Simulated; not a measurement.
Reaction (silylene formation by 1,1-elimination): `C[SiH2][O][GeH2][CH3]` → `C[O][GeH2][CH3]` + `[SiH2]`

Calculated with an electronic-structure code (gas phase, PBE0-D4/def2-TZVP geometries, no zero-point term in ΔE). CBS: MP2 limit from def2 TZ/QZ plus the TZ coupled-cluster correction, frozen cores. This one scheme is used for every species. Functionals use def2-TZVPP. B3LYP here is the variant with VWN-RPA as its local correlation; programs differ in this. For Ge outer-core shells are correlated without core-valence functions, which leaves a few kJ/mol of doubt a bond. Scalar relativity is left out up to krypton. Each species was taken in one conformer, which may not be the lowest.

`C[SiH2][O][GeH2][CH3]`:

```xyz
15

C     1.302    1.542   -0.855
Si    1.569    0.653    0.763
O     0.220   -0.127    1.257
Ge   -0.722   -1.481    0.587
C    -2.231   -0.729   -0.374
H     0.482    2.260   -0.779
H     2.205    2.089   -1.143
H     1.070    0.839   -1.660
H     2.694   -0.313    0.599
H     1.931    1.628    1.826
H    -1.157   -2.326    1.796
H     0.207   -2.293   -0.341
H    -1.879   -0.122   -1.209
H    -2.872   -1.523   -0.763
H    -2.818   -0.099    0.296
```

`C[O][GeH2][CH3]`:

Z-matrix (Å, degrees):
```
C
O 1 1.404
H 1 1.093 2 108.3
H 1 1.099 2 112.2 3 -119.1
H 1 1.099 2 112.2 3 119.1
Ge 2 1.784 1 118.3 3 -179.9
C 6 1.936 2 105.0 1 179.6
H 6 1.546 2 108.1 1 -59.4
H 6 1.546 2 108.1 1 58.6
H 7 1.090 6 109.7 2 59.9
H 7 1.090 6 109.7 2 -59.8
H 7 1.091 6 110.6 2 -180.0
```

`[SiH2]`:

Z-matrix (Å, degrees):
```
Si
H 1 1.525
H 1 1.525 2 91.2
```

```tsv
level	ΔE (kJ/mol)	difference from CCSD(T)/CBS
PBE-D4	427.4	-13.7
PBE0-D4	443.0	1.9
B3LYP-D4	430.9	-10.2
B2PLYP	433.2	-7.9
r2SCAN	455.3	14.2
SCS-MP2/def2-TZVPP	443.4	2.3
CCSD/def2-TZVPP	428.9	-12.2
MP2/def2-QZVPP	465.6	24.5
SCS-MP2/def2-QZVPP	450.0	8.9
MP2/CBS(def2)	468.7	27.6
CCSD(T)/CBS	441.1	0
```

Largest T1 diagnostic among the species: 0.014.

In def2-TZVPP, CCSD(T) changes the Hartree–Fock value by +7.4 kJ/mol (the triples alone add +3.0 kJ/mol) and MP2 changes it by +35.0 kJ/mol. From PBE to PBE0 (25 % exact exchange), in def2-TZVPP and without D4, ΔE moves by +16.6 kJ/mol. The D4 term adds +15.5 kJ/mol with B3LYP and +8.9 kJ/mol with PBE0; it sums over pairs of atoms, weighted by their polarisabilities, and B3LYP, whose exchange is more repulsive, gets the larger term.

CCSD(T)/CBS has its own doubt, a few kJ/mol and more with outer-core shells, so smaller differences from it don't rank the levels.

Wall times of runs on species here (3 to 15 atoms): PBE-D4/def2-TZVPP single point (3 runs), 0.3 to 8 s each on 2 to 4 threads, plus one NVIDIA H100 GPU for one of the runs; CCSD(T)/def2-QZVPP single point, 2.1 s on 2 threads; MP2/def2-QZVPP single point (2 runs), 11 to 16 s each on 2 to 4 threads, plus one NVIDIA H100 GPU for one of the runs; PBE0-D4/def2-TZVP vibrational analysis (2 runs), 0.9 to 90 s each on 2 to 4 threads. They ran on AMD EPYC 7R13 or Intel Xeon 6975P-C (where recorded). Some hosts and some GPUs were shared, so the times are rough. The program was a development build.
